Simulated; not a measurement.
Reaction (redistribution): `N[B]([SiH3])[GaH2]` + `C[SiH2]CF` → `CB(N)[SiH3]` + `FC[SiH2][GaH2]`

Gas-phase electronic energies from the program, PBE0-D4/def2-TZVP geometries. CCSD(T)/CBS adds triple-zeta CCSD(T) − MP2 to the extrapolated MP2 energy (def2 sets, frozen cores). DFT in def2-TZVPP. For Ga outer-core shells are correlated without core-valence functions, which leaves a few kJ/mol of doubt a bond. Scalar relativity is left out up to krypton. One conformer a species, not always the lowest.

CCSD(T)/CBS gives -33.5 kJ/mol.

Question: Another level gave -41.2 kJ/mol. Which?
A. BHLYP-D4/def2-TZVPP
B. HF/def2-TZVPP
C. LDA (SPW92)/def2-TZVPP
D. PBE-D4/def2-TZVPP

Answer: D. PBE-D4 -41.2, BHLYP-D4 -37.0, HF/def2-TZVPP -31.1, LDA (SPW92) -49.0 kJ/mol.

Largest T1 diagnostic among the species: 0.014.

At CCSD(T), def2-SVP lies −15.9 kJ/mol from the extrapolated value and def2-TZVPP −2.1 kJ/mol. Leaving LDA and LC-ωPBE aside and taking each functional with its dispersion term where it has one, the values, not all of them listed here, spread over 8.7 kJ/mol, from B97M-V to B2PLYP. LDA lies −8.5 kJ/mol from PBE without D4.

CCSD(T)/CBS has its own doubt, a few kJ/mol and more with outer-core shells, so smaller differences from it don't rank the levels.

Wall-clock times of runs on species here (10 to 12 atoms): PBE-D4/def2-TZVPP single point (4 runs), 1.1 to 4.8 s each; CCSD(T)/def2-TZVPP single point (4 runs), 30 s to 12 min each. They ran on 2 to 4 threads of various Arm Neoverse and Intel Xeon processors. The hosts were shared, so the times are rough. The program was a development build.
